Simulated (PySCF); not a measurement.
# The 24-electron isoelectronic series, spin-free X2C

All values are computed (PySCF 2.14, energy differences of UHF-based or UKS calculations, no spin-orbit coupling). Each ion has its own even-tempered basis scaled to its charge (17s13p7d4f3g for the first); frozen: [Ne]. Ionisation energies in eV.

```tsv
ion	configuration	UHF	LDA	PBE	PBE0	r2SCAN	MP2 (outer shells)	NIST (with spin-orbit, Breit and QED)
Pb⁵⁸⁺	[Ar] 3d6 (5D)	6041.8	6043.3	6045.1	6044.8	6045.5	6043.1	6015 ± 6 (t)
Bi⁵⁹⁺	[Ar] 3d6 (5D)	6238.1	6239.5	6241.3	6241.1	6241.8	6239.4	6208 ± 7 (t)
Po⁶⁰⁺	[Ar] 3d6 (5D)	6437.5	6438.8	6440.7	6440.5	6441.2	6438.8	6405 ± 10 (t)
At⁶¹⁺	[Ar] 3d6 (5D)	6640.1	6641.4	6643.4	6643.1	6643.9	6641.4	6604 ± 12 (t)
Rn⁶²⁺	[Ar] 3d6 (5D)	6845.8	6847.1	6849.1	6848.9	6849.6	6847.1	6807 ± 15 (t)
Fr⁶³⁺	[Ar] 3d6 (5D)	7054.9	7056.1	7058.2	7057.9	7058.6	7056.1	7013 ± 19 (t)
Ra⁶⁴⁺	[Ar] 3d6 (5D)	7267.1	7268.2	7270.4	7270.1	7270.9	7268.3	7222 ± 24 (t)
Ac⁶⁵⁺	[Ar] 3d6 (5D)	7482.5	7483.6	7485.8	7485.5	7486.3	7483.8	7430 ± 30 (t)
Th⁶⁶⁺	[Ar] 3d6 (5D)	7701.1	7702.2	7704.4	7704.1	7704.9	7702.4	7650 ± 40 (t)
Pa⁶⁷⁺	[Ar] 3d6 (5D)	7922.9	7924.0	7926.3	7926.0	7926.8	7924.2	7870 ± 40 (t)
```

Each ion has its own basis, so a series isn't perfectly smooth.

NIST values marked (s) are semi-empirical, (t) theoretical. Open shells are high-spin determinants of the terms that Hund's rules give; for the heavier ions, far from LS coupling, these are not the ground levels.

Spin-orbit coupling of the open shells is absent from the calculated values and included in NIST's; it grows fast with Z.
